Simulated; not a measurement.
Reactions of `C#COC(C)F`.

Calculated with an electronic-structure code (gas phase, PBE0-D4/def2-TZVP geometries, no zero-point term in ΔE). CBS: MP2 limit from def2 TZ/QZ plus the TZ coupled-cluster correction, frozen cores. This one scheme is used for every species, atoms too. Open shells (•) are unrestricted, without spin–orbit coupling. Spin–orbit coupling would lower the free atoms: a little for C, F, O. Each species was taken in one conformer, which may not be the lowest.

(1) Order these by ΔE at CCSD(T)/CBS, lowest first. (Best estimate.)
A. `C#COC(C)F` → `C#COC` + `[CH]F`
B. `C#COC(C)F` + BH₃ → `BC(F)OC#C` + CH₄
C. `C#COC(C)F` + `OC(F)F` → `CC(F)OC(F)F` + `C#CO`
D. `C#COC(C)F` → `C#COCF` + `[CH2]` (triplet)
E. `C#COC(C)F` → 4 C• + F• + 5 H• + O•
F. `C#COC(C)F` + `[NH2][AlH][NH2]` → `C#[C][Al]([NH2])[NH2]` + `CC(O)F`
G. `C#COC(C)F` + H₂ → `C#COCF` + CH₄

Largest T1 diagnostic: 0.018, for `[CH]F`.

Answers

(1) F (-1.82 eV), G (-0.39 eV), B (-0.11 eV), C (+0.02 eV), A (+4.29 eV), D (+4.83 eV), E (+47.44 eV).

Wall-clock times of runs on species here: PBE0-D4/def2-TZVP relaxation (15 runs), 0.15 to 85 s each. They ran on 2 to 4 threads of various AMD EPYC, Arm Neoverse and Intel Xeon processors (where recorded), plus one NVIDIA H100 GPU for one of the runs. Some shared hosts and GPUs; development build.
